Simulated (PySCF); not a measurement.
Bk⁷⁴⁺ (berkelium, charge +74) across methods

[Ar] 3d5, high-spin 6S determinant. Calculation: PySCF 2.14, in an even-tempered Gaussian basis (17 s from 25 bohr⁻², ratio 2.5; 13 p from 32 bohr⁻², ratio 2.5; 7 d from 32 bohr⁻², ratio 2.5; 4 f from 120 bohr⁻², ratio 2.7; 3 g from 180 bohr⁻², ratio 2.7); the spin-free X2C one-electron Hamiltonian (Gaussian nucleus). The B2PLYP total includes its PT2 part (frozen core); its orbital energies are those of the SCF part.

```json
{"method": "B97-3", "E (hartree)": "-25976.07", "mean ε 3p α (eV)": "-10469.3", "mean ε 3p β (eV)": "-10416.0", "mean ε 3d α (eV)": "-9494.6", "Σ⟨r²⟩ (bohr²)": "0.2744", "⟨S²⟩": "8.750"}
{"method": "B2PLYP", "E (hartree)": "-25976.30", "mean ε 3p α (eV)": "-10505.1", "mean ε 3p β (eV)": "-10437.4", "mean ε 3d α (eV)": "-9521.7", "Σ⟨r²⟩ (bohr²)": "0.2744", "⟨S²⟩": "8.750"}
{"method": "LDA", "E (hartree)": "-25958.56", "mean ε 3p α (eV)": "-10428.8", "mean ε 3p β (eV)": "-10389.3", "mean ε 3d α (eV)": "-9463.9", "Σ⟨r²⟩ (bohr²)": "0.2746", "⟨S²⟩": "8.750"}
{"method": "PBE0", "E (hartree)": "-25976.64", "mean ε 3p α (eV)": "-10467.1", "mean ε 3p β (eV)": "-10414.1", "mean ε 3d α (eV)": "-9492.3", "Σ⟨r²⟩ (bohr²)": "0.2745", "⟨S²⟩": "8.750"}
{"method": "PBE", "E (hartree)": "-25977.53", "mean ε 3p α (eV)": "-10432.5", "mean ε 3p β (eV)": "-10392.5", "mean ε 3d α (eV)": "-9465.5", "Σ⟨r²⟩ (bohr²)": "0.2745", "⟨S²⟩": "8.750"}
{"method": "r2SCAN", "E (hartree)": "-25976.90", "mean ε 3p α (eV)": "-10452.5", "mean ε 3p β (eV)": "-10400.6", "mean ε 3d α (eV)": "-9475.7", "Σ⟨r²⟩ (bohr²)": "0.2744", "⟨S²⟩": "8.750"}
{"method": "UHF", "E (hartree)": "-25972.78400", "mean ε 3p α (eV)": "-10568.7", "mean ε 3p β (eV)": "-10476.1", "mean ε 3d α (eV)": "-9570.6", "Σ⟨r²⟩ (bohr²)": "0.2744", "⟨S²⟩": "8.750"}
```

Spin-orbit coupling, which splits the p, d and f shells strongly at this Z, is absent. Spin-orbit coupling is strong in this species (close to jj coupling), so the high-spin LS determinant is a model state, not a physical level.
